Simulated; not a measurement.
Consider the isomerisation: `CC1[SiH2]S1` → `C1CS[SiH2]1`.

Program: an electronic-structure code. Geometries: PBE0-D4/def2-TZVP. ΔE: electronic, gas phase. CCSD(T)/CBS adds triple-zeta CCSD(T) − MP2 to the extrapolated MP2 energy (def2 sets, frozen cores). DFT in def2-TZVPP.

CCSD(T)/CBS gives -0.32 eV.

(1) Another level gave -0.35 eV. Which?
A. CCSD/def2-TZVPP
B. revPBE/def2-TZVPP
C. HF/def2-TZVPP
D. MP2/def2-TZVPP

Largest T1 diagnostic among the species: 0.012.

## Answers

(1) A. CCSD/def2-TZVPP -0.35, revPBE -0.25, MP2/def2-TZVPP -0.30, HF/def2-TZVPP -0.40 eV.

From BLYP to BHLYP (50 % exact exchange), in def2-TZVPP and without D4, ΔE moves by −0.12 eV. In def2-TZVPP, CCSD(T) changes the Hartree–Fock value by +0.08 eV (the triples alone add +0.03 eV) and MP2 changes it by +0.11 eV. At CCSD(T), def2-SVP lies +0.05 eV from the extrapolated value and def2-TZVPP −0.00 eV.

CCSD(T)/CBS has its own doubt, a few kJ/mol and more with outer-core shells, so smaller differences from it don't rank the levels.

Wall-clock times of runs on species here (10 atoms): CCSD(T)/def2-SVP single point (2 runs), 3.6 to 4 s each; PBE0-D4/def2-TZVP vibrational analysis (2 runs), 3.2 to 3.6 min each. They ran on 2 threads of Arm Neoverse V1. The hosts were shared, so the times are rough. The program was a development build.
